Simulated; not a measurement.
Values are calculated unless marked as measured or tabulated.
All-electron atom: Ds0.7+ in 1s1.3 2s2 2p6 3s2 3p6 3d10 4s2 4p6 4d10 4f14 5s2 5p6 5d10 5f14 6s2 6p6 6d9 7s1 (fractional occupations, a model configuration). Code: a radial shooting solver on a logarithmic mesh with Libxc functionals. Model: Dirac Kohn-Sham, PBE, spin-unpolarised, spherical densities, finite nucleus; open shells fill j = l - 1/2 first; Fermi nuclear charge, rms radius 6.05 fm (estimated from 0.836 A^(1/3) + 0.57 fm).

X-ray form factor f0, the Fourier transform of the density (f0(0) = 109.3):

| sin(theta)/lambda (1/angstrom) | f0 (electrons) |
|---|---|
| 0.05 | 108.013 |
| 0.1 | 104.529 |
| 0.15 | 99.702 |
| 0.2 | 94.363 |
| 0.25 | 89.049 |
| 0.3 | 84.013 |
| 0.4 | 75.036 |
| 0.5 | 67.432 |
| 0.6 | 60.980 |
| 0.8 | 50.804 |
| 1 | 43.366 |
| 1.25 | 36.649 |
| 1.5 | 31.612 |
| 2 | 23.819 |

Timing: the calculation behind this took 0.2 s of wall time on one thread (processor not recorded).
